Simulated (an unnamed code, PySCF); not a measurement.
Process, species as SMILES: FC1=C(F)OC1 [3,4-difluoro-2H-oxete] + 7 [H][H] (H2) -> 3 C (CH4) + 2 F (HF) + O (H2O)
Geometries: B3LYP-D3(BJ)/def2-TZVP minima from the unnamed code, one conformer each, not searched for the lowest.
Geometry of the first species:
SMILES: FC1=C(F)OC1
```xyz
8

F      0.3162     1.9561     0.2651
C     -0.1072     0.7109     0.0928
C      0.4181    -0.4980    -0.0596
F      1.5755    -1.0970    -0.1210
O     -0.7465    -1.2218    -0.1743
C     -1.4652     0.0739    -0.0133
H     -2.0781     0.0420     0.8852
H     -2.0498     0.2804    -0.9075
```

Property: energy of full hydrogenation (electronic energy difference), in eV. Valence correlation only, unless marked. No spin-orbit coupling. Non-relativistic. CBS(X,Y): correlation extrapolated as X^-3; Hartree-Fock from the larger set. [CCSD(T)-MP2]/basis is that difference in the basis named.

```json
[
 {"level": "B3LYP-D4/def2-TZVPD", "program": "unnamed code + dftd4", "energy of full hydrogenation (eV)": "-8.31", "minus last row": "0.36"},
 {"level": "TPSSh-D3(BJ)/def2-TZVPD", "program": "PySCF + dftd3", "energy of full hydrogenation (eV)": "-7.67", "minus last row": "1.00"},
 {"level": "RPA@PBE/cc-pVTZ", "program": "unnamed code", "energy of full hydrogenation (eV)": "-8.08", "minus last row": "0.59"},
 {"level": "SCS-MP2/6-31G*", "program": "unnamed code", "energy of full hydrogenation (eV)": "-7.17", "minus last row": "1.50"},
 {"level": "SCS-MP2/cc-pVDZ", "program": "unnamed code", "energy of full hydrogenation (eV)": "-8.16", "minus last row": "0.51"},
 {"level": "CCSD/cc-pVDZ", "program": "unnamed code", "energy of full hydrogenation (eV)": "-8.46", "minus last row": "0.21"},
 {"level": "RI-MP2/CBS(aug-cc-pVTZ,aug-cc-pVQZ)+[CCSD(T)-MP2]/aug-cc-pVTZ", "program": "unnamed code", "energy of full hydrogenation (eV)": "-8.67", "minus last row": "0.00"}
]
```
